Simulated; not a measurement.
`O=C(O)[SiH2][SeH]` + `COc1ccccc1` → `COc1cccc(C(=O)O)c1` + `[SiH3][SeH]`  (formal exchange of groups at a C–Si bond)

Gas-phase electronic energies from the program, PBE0-D4/def2-TZVP geometries. CCSD(T)/CBS is the MP2 limit (def2-TZVPP, def2-QZVPP) plus CCSD(T) − MP2 in def2-TZVPP, frozen cores. DFT in def2-TZVPP. For Se outer-core shells are correlated without core-valence functions, which leaves a few kJ/mol of doubt a bond. Scalar relativity is left out up to krypton. One conformer a species, not always the lowest.

`O=C(O)[SiH2][SeH]`:

```xyz
9

O    -0.116   -1.448   -1.670
C     0.100   -0.477   -0.997
O     1.076    0.404   -1.283
Si   -0.887   -0.003    0.584
Se    0.468    0.031    2.405
H     1.526    0.088   -2.084
H    -1.530    1.313    0.346
H    -1.885   -1.067    0.821
H     1.248    1.160    1.879
```

`COc1ccccc1`:

```xyz
16

C     1.243    2.352   -0.229
O     1.481    1.079    0.317
C     0.511    0.145    0.187
C    -0.706    0.362   -0.450
C    -1.632   -0.671   -0.526
C    -1.362   -1.912    0.023
C    -0.142   -2.119    0.659
C     0.789   -1.103    0.742
H     2.132    2.945   -0.020
H     0.374    2.833    0.234
H     1.091    2.304   -1.313
H    -0.941    1.323   -0.888
H    -2.578   -0.493   -1.025
H    -2.090   -2.711   -0.041
H     0.085   -3.086    1.094
H     1.743   -1.250    1.234
```

`COc1cccc(C(=O)O)c1`:

```xyz
19

C     2.435   -1.516   -0.790
O     1.428   -1.025   -1.642
C     0.398   -0.357   -1.080
C    -0.578    0.113   -1.959
C    -1.671    0.808   -1.477
C    -1.811    1.047   -0.119
C    -0.840    0.578    0.753
C    -1.017    0.849    2.198
O    -1.944    1.449    2.677
O    -0.022    0.351    2.957
C     0.268   -0.125    0.282
H     2.034   -2.238   -0.070
H     2.931   -0.704   -0.247
H     3.160   -2.014   -1.431
H    -0.455   -0.081   -3.018
H    -2.422    1.168   -2.171
H    -2.658    1.589    0.280
H    -0.242    0.585    3.869
H     1.007   -0.476    0.987
```

`[SiH3][SeH]`:

```xyz
6

Si    0.081   -0.513    0.248
Se    0.273    1.744   -0.001
H    -1.334   -0.923    0.421
H     0.853   -0.827    1.475
H     0.657   -1.237   -0.912
H    -0.530    1.755   -1.231
```

| level | ΔE (kJ/mol) |
| --- | --- |
| PBE-D4 | -13.0 |
| ωB97X-V | -17.2 |
| MP2/def2-TZVPP | -20.6 |
| HF/def2-QZVPP | -19.5 |

What does CCSD(T)/CBS give? (Best estimate.)

Computed: -13.9 kJ/mol. The listed levels differ from it by 0.9, -3.3, -6.7, -5.6 kJ/mol.

Largest T1 diagnostic among the species: 0.014.

From PBE to PBE0 (25 % exact exchange), in def2-TZVPP and without D4, ΔE moves by −5.3 kJ/mol.

CCSD(T)/CBS has its own doubt, a few kJ/mol and more with outer-core shells, so smaller differences from it don't rank the levels.

Wall times of runs on species here (6 to 19 atoms): PBE-D4/def2-TZVPP single point (4 runs), 1.1 to 5.5 s each on 2 to 4 threads, plus one NVIDIA H100 GPU for 2 of the runs; wB97X-V/def2-TZVPP single point (4 runs), 2.8 to 14 s each on 2 to 4 threads, plus one NVIDIA H100 GPU for 2 of the runs; PBE0-D4/def2-TZVP relaxation (4 runs), 6.5 s to 2.8 min each on 2 to 4 threads, plus one NVIDIA H100 GPU for 2 of the runs; PBE0-D4/def2-TZVP vibrational analysis (2 runs), 33 s to 4.5 min each on 2 threads, plus one NVIDIA H100 GPU for one of the runs. They ran on AMD EPYC 7R13 or Arm Neoverse V2 (where recorded). Some hosts and some GPUs were shared with other jobs. The program was a development build.
